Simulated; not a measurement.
Program: an electronic-structure code. Geometries: PBE0-D4/def2-TZVP. ΔE: electronic, gas phase. CCSD(T)/CBS is the MP2 limit (def2-TZVPP, def2-QZVPP) plus CCSD(T) − MP2 in def2-TZVPP, frozen cores. Functionals use def2-TZVPP. For Ge outer-core shells are correlated without core-valence functions, which leaves a few kJ/mol of doubt a bond. Scalar relativity is left out up to krypton.

Consider the formal exchange of groups at the Si–C bond: `[SiH3][C]1=[CH][GeH2]1` + `BCB` → `BC(B)[SiH3]` + `[CH]1=[CH][GeH2]1`.

`[SiH3][C]1=[CH][GeH2]1`:

Cartesian coordinates in Å:
```
Si 1.397 -0.138 1.103
C 0.053 0.084 -0.138
C -0.193 0.603 -1.332
Ge -1.789 -0.189 -0.672
H 2.678 0.465 0.641
H 0.986 0.501 2.380
H 1.598 -1.591 1.342
H 0.374 1.141 -2.084
H -2.881 0.687 -0.062
H -2.224 -1.565 -1.176
```

`BCB`:

Z-matrix (Å, degrees):
```
C
B 1 1.551
B 1 1.550 2 108.9
H 1 1.106 2 102.2 3 -107.9
H 1 1.089 2 115.0 3 130.8
H 2 1.197 1 121.3 3 -118.6
H 2 1.197 1 119.8 3 60.6
H 3 1.197 1 121.4 2 118.0
H 3 1.197 1 119.8 2 -61.2
```

`BC(B)[SiH3]`:

Cartesian coordinates in Å:
```
B 0.594 0.129 1.573
C 0.306 0.641 0.160
B -1.194 0.816 -0.152
Si 0.364 -0.869 -1.010
H 1.484 0.596 2.224
H -0.087 -0.734 2.048
H 0.969 1.408 -0.241
H -1.577 1.718 -0.838
H -1.984 0.021 0.274
H 0.221 -2.149 -0.281
H 1.649 -0.813 -1.749
H -0.743 -0.764 -2.008
```

`[CH]1=[CH][GeH2]1`:

Cartesian coordinates in Å:
```
C 0.539 0.875 -0.086
C -0.767 0.690 -0.027
Ge 0.143 -0.987 0.071
H 1.223 1.711 -0.173
H -1.661 1.302 -0.044
H 0.217 -1.894 -1.159
H 0.305 -1.696 1.417
```

```json
{"level": "PBE-D4", "ΔE (kJ/mol)": "-11.2"}
{"level": "r2SCAN-D4", "ΔE (kJ/mol)": "-8.8"}
{"level": "r2SCAN", "ΔE (kJ/mol)": "-8.4"}
{"level": "PBE0", "ΔE (kJ/mol)": "-8.7"}
{"level": "SCS-MP2/def2-TZVPP", "ΔE (kJ/mol)": "-2.6"}
{"level": "CCSD(T)/def2-TZVPP", "ΔE (kJ/mol)": "-7.4"}
{"level": "HF/def2-QZVPP", "ΔE (kJ/mol)": "13.2"}
{"level": "MP2/def2-QZVPP", "ΔE (kJ/mol)": "-6.7"}
```

What does CCSD(T)/CBS give? (An estimate is asked.)

The calculation gave: -6.7 kJ/mol. The listed levels differ from it by -4.5, -2.1, -1.7, -2.0, 4.1, -0.7, 19.9, 0.0 kJ/mol.

Largest T1 diagnostic among the species: 0.013.

The D4 term adds −3.4 kJ/mol with B3LYP and −1.5 kJ/mol with PBE0; it sums over pairs of atoms, weighted by their polarisabilities, and B3LYP, whose exchange is more repulsive, gets the larger term. In def2-TZVPP, CCSD(T) changes the Hartree–Fock value by −20.8 kJ/mol (the triples alone add −2.8 kJ/mol) and MP2 changes it by −20.4 kJ/mol.

B3LYP here is the variant with VWN-RPA as its local correlation; programs differ in this.

CCSD(T)/CBS has its own doubt, a few kJ/mol and more with outer-core shells, so smaller differences from it don't rank the levels.

Wall times of runs on species here (7 to 12 atoms): PBE-D4/def2-TZVPP single point (4 runs), 1.8 to 2.4 s each on 2 to 4 threads; PBE0-D4/def2-TZVPP single point (4 runs), 1.6 to 2.9 s each on 2 to 4 threads; r2SCAN-D4/def2-TZVPP single point (4 runs), 2.8 to 4.5 s each on 2 to 4 threads; PBE0-D4/def2-TZVP relaxation (4 runs), 13 to 34 s each on 2 to 4 threads; CCSD(T)/def2-TZVPP single point (4 runs), 19 s to 2.1 min each on 2 to 4 threads; PBE0-D4/def2-TZVP vibrational analysis (3 runs), 60 to 84 s each on 2 threads. They ran on various AMD EPYC, Arm Neoverse and Intel Xeon processors. The hosts were shared, and the program was a development build.
